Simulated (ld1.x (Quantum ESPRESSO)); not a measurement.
# curium: ultrasoft pseudisation with LDA (PZ), scalar-relativistic reference atom.

ld1.x (Quantum ESPRESSO) 7.5 was run on this input:

```
&input
   title='Cm', zed=96., rel=1, dft='PZ', iswitch=3,
   config='[Rn] 5f7 6d2 7s1 7p0',
   nld=3, rlderiv=4.45, eminld=-6.0, emaxld=5.0, deld=0.02
 /
 &inputp
   pseudotype=3, tm=.true., lloc=-1, rcloc=2.95,
   nlcc=.true., new_core_ps=.true., rcore=2.05,
   file_pseudopw='Cm.UPF', file_wfcaegen='ae.wfc', file_wfcncgen='nc.wfc', file_beta='beta', file_chi='chi', file_wfcusgen='us.wfc'
 /
6
6S  1  0   2.00   0.00  1.75  2.20  0.0
7S  2  0   1.00   0.00  1.75  2.20  0.0
6P  2  1   6.00   0.00  2.20  2.40  0.0
7P  3  1   0.00   0.00  2.20  2.40  0.0
6D  3  2   2.00   0.00  3.50  4.10  0.0
6D  3  2   0.00   2.45  3.50  4.10  0.0
 &test
   configts(1)='6s2 6p6 6d2 7s1 7p0'
 /
```

Command:

```bash
ld1.x < Cm.in > Cm.out
```

The program printed (shortened: banner, matrices, multipoles, cross overlaps and the repeated all-electron block are left out):

```
Program LD1 v.7.5
     --------------------------- All-electron run ----------------------------

     Cm
     scalar relativistic calculation

     atomic number is 96.00
     dft =PZ   lsd =0 sic =0 latt =0  beta=0.20 tr2=1.0E-14
     Exchange-correlation= PZ
                           (   1   1   0   0   0   0   0)
     mesh =1295 r(mesh) = 100.54967 a.u. xmin = -7.00 dx = 0.01250
     1 Ry =  13.60569312 eV, c = 137.03599908

     n l     nl                  e(Ry)          e(Ha)          e(eV)
     1 0     1S 1( 2.00)     -9473.2823     -4736.6412   -128890.5721
     2 0     2S 1( 2.00)     -1800.9154      -900.4577    -24502.7021
     2 1     2P 1( 6.00)     -1471.4040      -735.7020    -20019.4708
     3 0     3S 1( 2.00)      -461.0497      -230.5249     -6272.9009
     3 1     3P 1( 6.00)      -370.6065      -185.3033     -5042.3584
     4 0     4S 1( 2.00)      -120.5017       -60.2509     -1639.5093
     4 1     4P 1( 6.00)       -91.0348       -45.5174     -1238.5915
     3 2     3D 1(10.00)      -297.6259      -148.8129     -4049.4067
     5 0     5S 1( 2.00)       -27.4701       -13.7351      -373.7504
     5 1     5P 1( 6.00)       -18.1324        -9.0662      -246.7033
     4 2     4D 1(10.00)       -63.3055       -31.6527      -861.3147
     6 0     6S 1( 2.00)        -4.0790        -2.0395       -55.4976
     5 2     5D 1(10.00)        -8.8416        -4.4208      -120.2954
     4 3     4F 1(14.00)       -34.5413       -17.2707      -469.9584
     6 1     6P 1( 6.00)        -1.8655        -0.9328       -25.3818
     5 3     5F 1( 7.00)        -0.4542        -0.2271        -6.1799
     6 2     6D 1( 2.00)        -0.1331        -0.0666        -1.8112
     7 0     7S 1( 1.00)        -0.3288        -0.1644        -4.4729
     7 1     7P 1( 0.00)        -0.0835        -0.0418        -1.1364

     final scf error:  6.4E-15 reached in  41 iterations

     Etot =  -62420.576271 Ry,  -31210.288135 Ha, -849275.205301 eV

     Ekin =   74967.856100 Ry,   37483.928050 Ha, 1019989.644192 eV
     Encl = -159466.080616 Ry,  -79733.040308 Ha,-2169646.556386 eV
     Eh   =   23067.521081 Ry,   11533.760541 Ha,  313849.612938 eV
     Exc  =    -989.872837 Ry,    -494.936418 Ha,  -13467.906045 eV

     normalization and overlap integrals

     s(1S/1S) =  1.000000  <r> =   0.0128  <r2> =    0.0002  r(max) =   0.0075
     s(2S/2S) =  1.000000  <r> =   0.0537  <r2> =    0.0034  r(max) =   0.0450
     s(2P/2P) =  1.000000  <r> =   0.0507  <r2> =    0.0032  r(max) =   0.0392
     s(3S/3S) =  1.000000  <r> =   0.1386  <r2> =    0.0220  r(max) =   0.1285
     s(3P/3P) =  1.000000  <r> =   0.1439  <r2> =    0.0241  r(max) =   0.1318
     s(4S/4S) =  1.000000  <r> =   0.2988  <r2> =    0.1007  r(max) =   0.2860
     s(4P/4P) =  1.000000  <r> =   0.3240  <r2> =    0.1191  r(max) =   0.3082
     s(3D/3D) =  1.000000  <r> =   0.1312  <r2> =    0.0201  r(max) =   0.1079
     s(5S/5S) =  1.000000  <r> =   0.6123  <r2> =    0.4191  r(max) =   0.5831
     s(5P/5P) =  1.000000  <r> =   0.6920  <r2> =    0.5375  r(max) =   0.6526
     s(4D/4D) =  1.000000  <r> =   0.3353  <r2> =    0.1292  r(max) =   0.3082
     s(6S/6S) =  1.000000  <r> =   1.3429  <r2> =    2.0158  r(max) =   1.2345
     s(5D/5D) =  1.000000  <r> =   0.8043  <r2> =    0.7344  r(max) =   0.7303
     s(4F/4F) =  1.000000  <r> =   0.3275  <r2> =    0.1250  r(max) =   0.2653
     s(6P/6P) =  1.000000  <r> =   1.6877  <r2> =    3.2156  r(max) =   1.4891
     s(5F/5F) =  1.000000  <r> =   1.2370  <r2> =    1.9040  r(max) =   0.9145
     s(6D/6D) =  1.000000  <r> =   3.3282  <r2> =   13.6934  r(max) =   2.3063
     s(7S/7S) =  1.000000  <r> =   3.8616  <r2> =   16.9436  r(max) =   3.2322
     s(7P/7P) =  1.000000  <r> =   6.0560  <r2> =   42.3592  r(max) =   4.9439

     ------------------------ End of All-electron run ------------------------

     --------------------- Generating US pseudopotential ---------------------

      Generating local potential from pseudized AE potential:
      Matching radius rcloc =   2.9500

      Local pseudo, rcloc= 2.961 Estimated cut-off energy=     2.84 Ry

      Computing core charge for nlcc:

       r > 2.06 : true rho core
      Core charge pseudized with two Bessel functions
      Integrated core pseudo-charge :   5.88

      Wfc   6S  rcut= 1.752  Using Troullier-Martins method
      Wfc-us  6S rcutus= 2.194  Estimated cut-off energy=    11.66 Ry

      Wfc   7S  rcut= 1.752  Using Troullier-Martins method
      Wfc-us  7S rcutus= 2.194  Estimated cut-off energy=    23.39 Ry

      Wfc   6P  rcut= 2.194  Using Troullier-Martins method
      Wfc-us  6P rcutus= 2.425  Estimated cut-off energy=    14.36 Ry

      Wfc   7P  rcut= 2.194  Using Troullier-Martins method
      Wfc-us  7P rcutus= 2.425  Estimated cut-off energy=    25.52 Ry

      Wfc   6D  rcut= 3.528  Using Troullier-Martins method
      Wfc-us  6D rcutus= 4.099  Estimated cut-off energy=     6.90 Ry

      Wfc   6D  rcut= 3.528  Using Troullier-Martins method
      Wfc-us  6D rcutus= 4.099  Estimated cut-off energy=     9.10 Ry

     ------------------- End of pseudopotential generation -------------------

     Computing logarithmic derivative in   4.44563

       Warning: n=1, l=0 expected 0 nodes, found 1
       Setting wfc to zero for this iteration
       (This warning will only be printed once per wavefunction)

     Computing logarithmic derivative in   4.44563
     Computing the partial wave expansion
     R is outside the sphere for l=    0 j= 0.00
     R is outside the sphere for l=    0 j= 0.00
     R is outside the sphere for l=    1 j= 0.00
     R is outside the sphere for l=    1 j= 0.00
     R is outside the sphere for l=    2 j= 0.00
     R is outside the sphere for l=    2 j= 0.00

     ---------------------- Testing the pseudopotential ----------------------

     Cm
     scalar relativistic calculation

     atomic number is 96.00   valence charge is 11.00
     dft =PZ   lsd =0 sic =0 latt =0  beta=0.20 tr2=1.0E-14
     mesh =1295 r(mesh) = 100.54967 xmin = -7.00 dx = 0.01250

     n l     nl             e AE (Ry)        e PS (Ry)    De AE-PS (Ry)
     1 0     6S   1( 2.00)       -4.07900       -4.14205        0.06305  !
     2 1     6P   1( 6.00)       -1.86553       -1.91835        0.05282  !
     3 2     6D   1( 2.00)       -0.13312       -0.16326        0.03014  !
     2 0     7S   1( 1.00)       -0.32876       -0.26223       -0.06652  !
     3 1     7P   1( 0.00)       -0.08352       -0.07127       -0.01225  !

     eps = 9.0E-16  iter = 14

     Etot =  -62420.576271 Ry,  -31210.288135 Ha, -849275.205301 eV
     Etotps =   -78.109915 Ry,     -39.054958 Ha,   -1062.739538 eV

     Ekin =      21.734393 Ry,      10.867197 Ha,     295.711483 eV
     Encl =    -123.185631 Ry,     -61.592815 Ha,   -1676.025889 eV
     Ehrt =      53.665671 Ry,      26.832835 Ha,     730.158646 eV
     Ecxc =     -17.196111 Ry,      -8.598055 Ha,    -233.965007 eV
     (Ecc =      -5.681456 Ry,      -2.840728 Ha,     -77.300145 eV)
     Epseu=     -13.128237 Ry,      -6.564119 Ha,    -178.618769 eV

     ---------------------- End of pseudopotential test ----------------------
```

Generation and configuration tests took about 3.7 s on one core of a shared server CPU.
